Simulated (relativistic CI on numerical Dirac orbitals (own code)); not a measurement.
# Energy levels of Md XXVII

Method of calculation: Dirac-Coulomb-Breit CI, separate exchange-only KLI orbitals for each configuration, model QED (radiative potential, 1s self-energy scaled to tabulated hydrogen-like ionisation energies), unscaled Slater integrals (own radial code, finite nucleus).

CI space (outside the closed core [Kr] 4d10 4f14): 5s2.5p6.5d7, 5s2.5p6.5d6.5f, 5s2.5p5.5d8, 5s2.5p6.5d6.6s, 5s2.5p6.5d6.5g, 5s.5p6.5d8, 5s2.5p5.5d7.5f, 5s2.5p6.5d6.6p, 5s2.5p6.5d5.5f.6s, 5s2.5p5.5d7.5g, 5s2.5p6.5d5.6s.6p, 5s.5p6.5d7.5f, 5s2.5p6.5d6.6d, 5s2.5p5.5d7.6s, 5s2.5p6.5d6.7s, 5s2.5p6.5d6.6f, 5s2.5p6.5d6.7p, 5s2.5p6.5d6.8s, 5s2.5p6.5d6.7f, 5s2.5p6.5d5.6s2, 5s2.5p6.5d4.5f.6s2, 5s2.5p6.5d4.5g.6s2, 5s2.5p5.5d5.5f.6s2, 5p6.5d9, 5p5.5d10, 5p5.5d9.5f, 5p6.5d8.6s, 5p5.5d9.6s, 5p5.5d8.5f.6s. Double excitations out of closed p, d and f shells are left out; levels of such configurations are missing from the list, as are those of other unlisted configurations, and high levels can miss mixing partners. These lack a partner that the ground configuration has and come out too high: 5s2.5p5.5d7.5g.

The lowest level is 5s2.5p6.5d7 4F_9/2, with 58 % of that term; Hund's rules for 5s2.5p6.5d7 give 4F with J = 9/2, in agreement.

```csv
No.,Configuration,Term,J,E (cm⁻¹),%,Next component (%),jj configuration (%)
1,5s2.5p6.5d7,4F,9/2,0,58,36 2G,5d5/2^3 (98)
2,5s2.5p6.5d7,2P,3/2,27701,49,27 2D,5d5/2^3 (98)
3,5s2.5p6.5d7,2D,5/2,46388,49,24 4P,5d5/2^3 (96)
4,5s2.5p6.5d7,4F,7/2,145638,84,13 2G,5d3/2^3 5d5/2^4 (98)
5,5s2.5p6.5d7,2H,9/2,161685,36,36 4F,5d3/2^3 5d5/2^4 (98)
6,5s2.5p6.5d7,4P,3/2,167570,36,31 4F,5d3/2^3 5d5/2^4 (99)
7,5s2.5p6.5d7,4P,5/2,170461,58,22 4F,5d3/2^3 5d5/2^4 (97)
8,5s2.5p6.5d7,4P,1/2,175452,51,48 2P,5d3/2^3 5d5/2^4 (99)
9,5s2.5p6.5d7,2H,11/2,179938,99,1 5s2.5p5.5d7.5f 2H,5d3/2^3 5d5/2^4 (99)
10,5s2.5p6.5d7,2F,7/2,194365,54,42 2G,5d3/2^3 5d5/2^4 (97)
11,5s2.5p6.5d7,2F,5/2,202869,61,32 2D,5d3/2^3 5d5/2^4 (97)
12,5s2.5p6.5d7,2D,3/2,246660,87,7 4F,5d3/2^3 5d5/2^4 (97)
13,5s2.5p6.5d7,4F,5/2,309798,62,33 2D,5d3/2^2 5d5/2^5 (98)
14,5s2.5p6.5d7,4P,3/2,316958,37,33 4F,5d3/2^2 5d5/2^5 (98)
15,5s2.5p6.5d7,2H,9/2,329414,57,37 2G,5d3/2^2 5d5/2^5 (99)
16,5s2.5p6.5d7,2P,1/2,330137,51,48 4P,5d3/2^2 5d5/2^5 (99)
17,5s2.5p6.5d7,2F,7/2,335751,44,43 2G,5d3/2^2 5d5/2^5 (97)
18,5s2.5p6.5d7,2D,5/2,390916,69,20 2F,5d3/2^2 5d5/2^5 (98)
19,5s2.5p6.5d7,2D,3/2,490486,54,24 4F,5d3/2 5d5/2^6 (98)
20,5s2.5p5.5d8,4G°,11/2,1190898,87,9 2H°,5p3/2^3 5d5/2^4 (93)
21,5s2.5p5.5d8,2D°,5/2,1201481,51,16 2F°,5p3/2^3 5d5/2^4 (88)
22,5s2.5p5.5d8,4F°,9/2,1202230,45,26 2G°,5p3/2^3 5d5/2^4 (75)
23,5s2.5p5.5d8,2P°,1/2,1212943,37,24 2S°,5p3/2^3 5d5/2^4 (73)
24,5s2.5p5.5d8,2F°,7/2,1215429,48,38 4D°,5p3/2^3 5d5/2^4 (90)
25,5s2.5p5.5d8,4D°,7/2,1227168,22,17 2F°,5p3/2^3 5d5/2^4 (45)
26,5s2.5p5.5d8,2P°,3/2,1241049,21,13 5s2.5p6.5d6.5f 2P°,5p3/2^3 5d5/2^4 (49)
27,5s2.5p6.5d6.5f,4G°,9/2,1248230,22,19 2H°,5d5/2^2 5f5/2 (87)
28,5s2.5p6.5d6.5f,4H°,11/2,1253786,22,20 4G°,5d5/2^2 5f5/2 (83)
29,5s2.5p6.5d6.5f,4F°,5/2,1258466,16,15 4D°,5d5/2^2 5f5/2 (70)
30,5s2.5p6.5d6.5f,4D°,3/2,1267726,26,14 4F°,5d5/2^2 5f5/2 (92)
31,5s2.5p6.5d6.5f,4D°,1/2,1269972,54,26 2P°,5d5/2^2 5f5/2 (85)
32,5s2.5p6.5d6.5f,4F°,5/2,1270779,14,13 4D°,5d5/2^2 5f5/2 (83)
33,5s2.5p6.5d6.5f,4H°,13/2,1272179,27,19 6G°,5d5/2^2 5f5/2 (62)
34,5s2.5p6.5d6.5f,2G°,7/2,1278741,15,14 4F°,5d5/2^2 5f5/2 (52)
35,5s2.5p6.5d6.5f,2G°,9/2,1286080,19,18 4G°,5d5/2^2 5f5/2 (85)
36,5s2.5p5.5d8,2P°,3/2,1286331,30,11 4D°,5p3/2^3 5d5/2^4 (55)
37,5s2.5p6.5d6.5f,4F°,7/2,1291234,25,17 4G°,5d5/2^2 5f5/2 (81)
38,5s2.5p5.5d8,2D°,5/2,1294232,25,12 5s2.5p6.5d6.5f 4F°,5p3/2^3 5d5/2^4 (47)
39,5s2.5p5.5d8,2P°,3/2,1297832,20,16 5s2.5p6.5d6.5f 4F°,5p3/2^3 5d5/2^4 (39)
40,5s2.5p6.5d6.5f,4H°,13/2,1300365,30,26 2I°,5d5/2^2 5f7/2 (60)
41,5s2.5p6.5d6.5f,4I°,15/2,1303672,41,33 6H°,5d5/2^2 5f7/2 (96)
42,5s2.5p6.5d6.5f,4F°,7/2,1306790,23,20 4D°,5d5/2^2 5f7/2 (70)
43,5s2.5p6.5d6.5f,4G°,11/2,1321657,38,18 2H°,5d5/2^2 5f7/2 (91)
44,5s2.5p6.5d6.5f,2F°,5/2,1324666,30,21 4G°,5d5/2^2 5f5/2 (67)
45,5s2.5p6.5d6.5f,4F°,9/2,1324673,30,23 2G°,5d5/2^2 5f7/2 (86)
```

Energies count from the lowest computed level; ° marks odd parity. Filled j subshells are mostly left out of the jj labels.

The mean weight of the leading LS term, summed over parents, in these 45 levels is 42 %, and that of the leading jj configuration (from the same eigenvectors) 84 %, so jj coupling describes them better and the LS labels are nominal.

At this charge energies of transitions that change n are usually good to better than 1 %, and those within a shell (Δn = 0) to a few per cent. Terms inside the open d or f shell come out 10 to 20 % too wide with unscaled integrals.

LS names give the leading component of a level, which can be under half, so a name can repeat, a term be missing and a line seem to break the LS rules.

Time and hardware: the calculation behind this took 16 s (wall time) on one thread of Arm Neoverse V1. The host was shared, so the time is rough.
